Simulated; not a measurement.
Exchange energies: the exact (Fock) value of the Kohn-Sham orbitals and density-functional approximations, in hartree. Species: Hg [Hg]; Mo [Kr] 4d5 5s1; Cd [Kr] 4d10 5s2; Fr54+ [Ar] 3d10 4s2 4p3. All-electron calculation, non-relativistic Kohn-Sham, LDA (Slater exchange, Perdew-Wang correlation), spin-polarised, spherical densities, point nucleus. Program: a radial shooting solver on a logarithmic mesh with Libxc functionals. Every spin shell is full or empty, so the densities are truly spherical. Functionals are evaluated on that one density, not self-consistently.

functional        Hg        Mo        Cd     Fr54+
exact       -344.957  -119.722  -148.688  -279.144
LDA          -331.97   -113.55   -141.44   -265.44
PBE          -343.89   -119.27   -148.13   -277.89
OPTX         -351.60   -121.02   -150.52   -282.94
G96          -346.67   -120.18   -149.27   -280.18
APBE         -345.92   -120.21   -149.24   -279.92
revTPSS      -341.95   -118.73   -147.40   -276.37
r2SCAN       -344.42   -119.69   -148.60   -278.58
MS2          -342.75   -119.16   -147.89   -277.30
Tao-Mo       -342.18   -118.88   -147.57   -276.70
TASK         -338.74   -116.97   -145.36   -273.07
MVS          -345.27   -119.81   -148.83   -278.93

Timing: 4 timed runs behind this took 0.14 to 0.29 s of wall time each, on one thread (processor not recorded).
